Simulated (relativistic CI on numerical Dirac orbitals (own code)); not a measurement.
# Slater and spin-orbit integrals, Ra⁶³⁺

Computed by Dirac-Coulomb-Breit CI, separate exchange-only KLI orbitals for each configuration, QED by a radiative potential, unscaled Slater integrals (own radial code, finite nucleus).

Slater integrals F^k, G^k are unscaled and averaged over j, outside the closed core [Ne]; ζ comes from projecting the Hamiltonian with its Breit term on Σ l·s of the shell.

- 3s²3p⁶3d⁷: F^2(3d,3d) = 736320, F^4(3d,3d) = 475490, ζ(3d) = 509770 cm⁻¹; <r>(3d) = 0.1386, <r^2>(3d) = 0.02227 (bohr units).
- 3s²3p⁵3d⁸: ζ(3p) = 4.0574e+06, F^2(3d,3d) = 735510, F^4(3d,3d) = 474940, F^2(3p,3d) = 640020, G^1(3p,3d) = 682310, G^3(3p,3d) = 454330, ζ(3d) = 506650 cm⁻¹; <r>(3p) = 0.1531, <r^2>(3p) = 0.02729, <r>(3d) = 0.1387, <r^2>(3d) = 0.02231 (bohr units).
- 3s²3p⁴3d⁹: F^2(3p,3p) = 631690, ζ(3p) = 4.0562e+06, F^2(3p,3d) = 639650, G^1(3p,3d) = 682350, G^3(3p,3d) = 454220, ζ(3d) = 503540 cm⁻¹; <r>(3p) = 0.1532, <r^2>(3p) = 0.02732, <r>(3d) = 0.1389, <r^2>(3d) = 0.02236 (bohr units).

(1) Give the Racah parameters of the d shell in 3s²3p⁶3d⁷.

Averages of the first 10 configurations, taken without configuration mixing, which lowers the lowest level and can move excited configurations by several eV; other configurations of the list can lie among them:

| Configuration | Parity | States | Average energy above the lowest level (eV) |
| --- | --- | --- | --- |
| 3s²3p⁶3d⁷ | even | 120 | 205.0 |
| 3s²3p⁵3d⁸ | odd | 270 | 1003.8 |
| 3s²3p⁴3d⁹ | even | 150 | 1812.9 |
| 3s3p⁶3d⁸ | even | 90 | 1820.2 |
| 3p⁶3d⁹ | even | 10 | 3449.2 |
| 3s3p⁵3d⁹ | odd | 120 | 2616.9 |
| 3s²3p⁶3d⁶4s | even | 420 | 2890.4 |
| 3s²3p⁶3d⁶4p | odd | 1260 | 3201.6 |
| 3s²3p⁴3d⁸4s | even | 1350 | 4474.9 |
| 3s²3p⁶3d⁶4d | even | 2100 | 3508.8 |

Answers

(1) B = F²/49 − 5F⁴/441 = 9636 cm⁻¹ and C = 35F⁴/441 = 37737 cm⁻¹.

Run time: the calculation behind this took 2.4 s (wall time) on one thread (processor not recorded).
